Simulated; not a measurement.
Born–Oppenheimer molecular dynamics of GaH3O (5 atoms, charge 0, multiplicity 1). It starts at the highest image of a converged band. Of that band: Neighbouring images differ by up to 1.5 eV, so the band resolves the path poorly. A vibrational analysis at the climbing image gives one clearly imaginary mode, 1258i cm⁻¹: a first-order saddle point.

All numbers below come from RKS BLYP-D4/def2-TZVP.

```
ensemble                      : NVE (velocity Verlet)
time step                     : 0.5 fs
steps asked                   : 200
starting velocities drawn for : 100 K
seed                          : 3539
```

First frame:

```xyz
5
Properties=species:S:1:pos:R:3
Ga -0.963 0.471 -0.011
O 0.974 -0.136 -0.390
H -0.194 -0.374 -1.212
H -1.204 0.920 1.517
H 1.387 -0.880 0.097
```

Question: What does the run give?

Answer: The run went to its last step.

```
steps done                                               : 200
time covered                                             : 100 fs
mean temperature over the second half                    : 2773 K
spread of the potential energy over the second half      : 61.5 meV per atom
mean potential energy of the second half above the start : -207.4 meV per atom
```

The conserved energy stayed within 0.42 meV per atom of its start (net change -0.072 meV per atom), so the integration is sound. The system heated up, since it started high on the potential surface and ran downhill. A run of 0.1 ps of so small a system gives no equilibrium averages. The orbitals stay closed-shell, which can raise the energy where a bond breaks towards radicals; this wasn't checked here.

Question: What happens to the structure?

Answer: The step under study would form O2–H3 and break Ga1–O2, Ga1–H3. These pairs go: O2–H3 1.45 → 2.57 Å, Ga1–O2 2.07 → 1.69 Å, Ga1–H3 1.66 → 1.46 Å. In the last frame they stand as before the step (other bonds may differ from the relaxed reactants and products). It ends as one piece, GaH3O. Pairs count as bonded within 1.25 times the sum of covalent radii (0.12 Å more for H–H). Another seed would give other details.

Question: How do temperature and energy run in time?

Answer: 
```json
{"time (fs)": "0.0", "T (K)": "100", "potential energy less start (eV)": "0.000", "conserved less start (meV/atom)": "0.00"}
{"time (fs)": "8.0", "T (K)": "73", "potential energy less start (eV)": "0.011", "conserved less start (meV/atom)": "0.06"}
{"time (fs)": "16.0", "T (K)": "596", "potential energy less start (eV)": "-0.192", "conserved less start (meV/atom)": "0.16"}
{"time (fs)": "24.0", "T (K)": "4103", "potential energy less start (eV)": "-1.553", "conserved less start (meV/atom)": "-0.18"}
{"time (fs)": "32.0", "T (K)": "4198", "potential energy less start (eV)": "-1.590", "conserved less start (meV/atom)": "-0.12"}
{"time (fs)": "40.0", "T (K)": "2304", "potential energy less start (eV)": "-0.855", "conserved less start (meV/atom)": "0.00"}
{"time (fs)": "48.0", "T (K)": "2532", "potential energy less start (eV)": "-0.944", "conserved less start (meV/atom)": "-0.22"}
{"time (fs)": "56.0", "T (K)": "2367", "potential energy less start (eV)": "-0.879", "conserved less start (meV/atom)": "0.02"}
{"time (fs)": "64.0", "T (K)": "4251", "potential energy less start (eV)": "-1.610", "conserved less start (meV/atom)": "-0.12"}
{"time (fs)": "72.0", "T (K)": "2225", "potential energy less start (eV)": "-0.823", "conserved less start (meV/atom)": "0.14"}
{"time (fs)": "80.0", "T (K)": "2624", "potential energy less start (eV)": "-0.980", "conserved less start (meV/atom)": "-0.25"}
{"time (fs)": "88.0", "T (K)": "2272", "potential energy less start (eV)": "-0.843", "conserved less start (meV/atom)": "-0.17"}
{"time (fs)": "96.0", "T (K)": "3035", "potential energy less start (eV)": "-1.139", "conserved less start (meV/atom)": "-0.12"}
```

Time of the run: 5.1 min on 2 threads of Arm Neoverse N1, with other jobs on the host, peak memory 0.14 GiB.
